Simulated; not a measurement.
Two structures of C2H6F2Si, singlet, reached by relaxing down either side of one saddle point (PBE0-D4/def2-TZVP). Energies are electronic, without zero-point energy. Program: an electronic-structure code. Basis: def2-TZVPP and def2-QZVPP. Cores are frozen in the correlated methods. Extrapolation: Hartree–Fock as exp(−7.88 √X), correlation as X^−2.97. First:

```xyz
11
angstrom
Si -0.6521 1.2772 0.0162
C 0.7072 0.0278 -0.0133
C 0.2022 -1.4146 -0.0542
H -1.5636 1.2206 -1.1471
F -0.0455 2.7464 0.0889
F -1.5388 1.0790 1.3238
H 1.3398 0.1937 0.8656
H 1.3368 0.2424 -0.8845
H -0.4267 -1.5967 -0.9297
H -0.3915 -1.6529 0.8309
H 1.0320 -2.1231 -0.0965
```

Second:

```
atom    x (Å)    y (Å)    z (Å)
 Si1  -1.3757   2.3187   0.5349
  C2   0.6264  -0.1249  -0.7488
  C3   0.1907  -1.4074  -0.0642
  H4  -0.2255   0.3922  -1.2072
  F5  -0.0497   2.7412   1.3313
  F6  -1.8507   1.0611   1.4100
  H7   1.1066   0.5616  -0.0464
  H8   1.3409  -0.3153  -1.5533
  H9  -0.2814  -2.0941  -0.7704
 H10  -0.5259  -1.2081   0.7353
 H11   1.0443  -1.9251   0.3790
```

(1) Which bonds change from the first to the second?

(2) Give the saddle point's structure and its height above each. (An estimate is asked for; the value comes from the calculation.)

T1 diagnostic: at most 0.014. The restricted Hartree–Fock reference is unstable towards an unrestricted one at one or more of these structures. A large double-excitation amplitude points to some diradical character; no triplet was computed.

Results:

(1) C₂H₆F₂Si (CC[SiH](F)F) → C₂H₆ (CC) + SiF₂; bonds formed: C2–H4; bonds broken: Si1–C2, Si1–H4.

(2) The calculation gives: 3.871 eV above the first and 2.408 eV above the second (CCSD(T) at an estimated basis limit (MP2 extrapolated from triple and quadruple zeta, plus CCSD(T) − MP2 in triple zeta)).
```
atom    x (Å)    y (Å)    z (Å)
 Si1  -0.9498   1.5461   0.1166
  C2   0.5602   0.0589  -0.2733
  C3   0.1243  -1.3726  -0.0817
  H4  -0.7273   0.7161  -1.0839
  F5   0.0766   2.7202   0.4622
  F6  -1.3917   0.8883   1.5039
  H7   1.0891   0.4765   0.5967
  H8   1.1872   0.2262  -1.1512
  H9  -0.4074  -1.7533  -0.9581
 H10  -0.5396  -1.4722   0.7803
 H11   0.9784  -2.0343   0.0887
```

Losses and insertions of silylenes and their heavier kin drive the gas-phase chemistry of silicon and germanium vapour deposition.

For scale, one of the runs: CCSD(T)/def2-TZVPP, 250 basis functions, launched by `dft run in.yaml --threads 8 --pin off --events-out ev --progress --plain --max-ram 19148MiB`. Hardware: 8 CPU threads of an Intel Xeon Platinum 8259CL, shared host. Wall time 56 s; peak host memory 5.6 GiB.
